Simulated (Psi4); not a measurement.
C₃H₇, doublet, at a GFN2-xTB geometry.

Here is a job for Psi4.
```
memory 2 GB

molecule mol {
0 2
C    -0.080734    0.514254    0.002024
C     0.044777   -0.197533    1.290932
C     0.044453   -0.188022   -1.292255
H    -0.463600    1.520729    0.005251
H     0.404199    0.470417    2.074071
H     0.430184    0.478883   -2.064031
H    -0.922652   -0.592384    1.631684
H     0.725273   -1.044071    1.204624
H     0.703359   -1.051180   -1.205875
H    -0.927738   -0.554586   -1.649926
}

set {
  basis aug-cc-pvdz
  reference uks
}

energy('svwn')
print_variables()
```

Q: Estimate the number of basis functions that Psi4 with SVWN/aug-cc-pVDZ returns for this input.

A: 132

Q: What <S^2> does SVWN/aug-cc-pVDZ give?

A: 0.752

This <S^2> belongs to the state on which the SCF converged, which isn't shown to be the lowest.
